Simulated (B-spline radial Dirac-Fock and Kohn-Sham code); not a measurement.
**Compton profile of Cm**

System: the Cm atom, configuration [Rn] 5f7 7s2 7p1 (an excited configuration).

Input of the calculation (task.json; shells as n, l, electrons):

```json
{"items": [{
  "Z": 96,
  "q": 0,
  "cfg": [[1, 0, 2], [2, 0, 2], [2, 1, 6], [3, 0, 2], [3, 1, 6], [3, 2, 10], [4, 0, 2], [4, 1, 6], [4, 2, 10], [4, 3, 14], [5, 0, 2], [5, 1, 6], [5, 2, 10], [5, 3, 7], [6, 0, 2], [6, 1, 6], [7, 0, 2], [7, 1, 1]],
  "A": 247,
  "rrms": 5.8153,
  "do": ["scatter"],
  "s": [0.0, 0.09, 0.11, 0.13, 0.17, 0.2, 0.25, 0.3, 0.37, 0.46, 0.56, 0.69, 0.84, 1.03, 1.27, 1.55, 1.9, 2.33, 2.86, 3.5, 4.3, 5.27, 6.46],
  "pz": [0, 0.1, 0.2, 0.3, 0.4, 0.5, 0.6, 0.8, 1.0, 1.2, 1.4, 1.6, 1.8, 2.0, 2.5, 3.0, 4.0, 5.0, 7.0, 10.0, 15.0, 20.0, 30.0, 40.0, 60.0, 100.0],
  "hv_scatter": [2000, 5000, 8047.8, 10000, 20000, 50000, 100000, 1000000]
}]}
```

Launch: `python xray_run.py task.json out`

The computed values come from a B-spline atomic structure program: the impulse approximation on Dirac-Fock densities. pz is in atomic units of momentum; subshell profiles are per electron, for a selection of subshells; open shells are spread over both j values by their weights.

```csv
pz,J total,J 4d3/2,J 5s1/2,J 5f7/2,J 7p3/2
0,14.39,0.0549,0.217,0.162,1.45
0.1,13.99,0.0549,0.216,0.162,1.43
0.2,12.90,0.0549,0.215,0.162,1.21
0.3,11.55,0.0549,0.212,0.162,0.782
0.4,10.44,0.0549,0.208,0.162,0.394
0.5,9.719,0.0549,0.203,0.162,0.165
0.6,9.266,0.0549,0.197,0.162,0.0649
0.8,8.621,0.0549,0.183,0.161,0.0242
1,7.975,0.0549,0.167,0.160,0.0232
1.2,7.334,0.0549,0.149,0.156,0.0186
1.4,6.775,0.0549,0.131,0.151,0.0122
1.6,6.322,0.0549,0.112,0.143,0.00699
1.8,5.956,0.0549,0.0953,0.134,0.00378
2,5.646,0.0549,0.0796,0.123,0.00212
2.5,4.951,0.0547,0.0495,0.0955,0.00114
3,4.273,0.0544,0.0325,0.0694,0.00110
4,3.138,0.0526,0.0238,0.0319,0.000567
5,2.472,0.0489,0.0230,0.0129,0.000185
7,1.823,0.0356,0.0112,0.00238,0.000107
10,1.155,0.0146,0.00313,0.00164,3.62e-05
15,0.5756,0.00271,0.00189,0.000840,1.14e-05
20,0.3312,0.00222,0.000429,0.000268,6.28e-06
30,0.1349,0.00115,0.000257,2.44e-05,< 1e-6
40,0.06551,0.000356,9.08e-05,2.76e-06,< 1e-6
60,0.02173,3.40e-05,9.71e-06,< 1e-6,< 1e-6
100,0.005284,< 1e-6,6.59e-06,< 1e-6,< 1e-6
```

J(0) = 14.39. The 7s1/2 subshell gives the largest part, 23 %.

Mean momentum ⟨p⟩ by subshell (a.u.): 1s1/2 121, 2s1/2 43.0, 2p1/2 55.5, 2p3/2 43.5, 3s1/2 21.1, 3p1/2 25.1, 3p3/2 21.5, 3d3/2 25.8, 3d5/2 24.8, 4s1/2 11.3, 4p1/2 12.8, 4p3/2 11.3, 4d3/2 12.7, 4d5/2 12.3, 4f5/2 13.5, 4f7/2 13.3, 5s1/2 5.76, 5p1/2 6.20, 5p3/2 5.50, 5d3/2 5.61, 5d5/2 5.41, 5f5/2 4.33, 5f7/2 4.21, 6s1/2 2.45, 6p1/2 2.49, 6p3/2 2.07, 7s1/2 0.673, 7p1/2 0.584, 7p3/2 0.508.
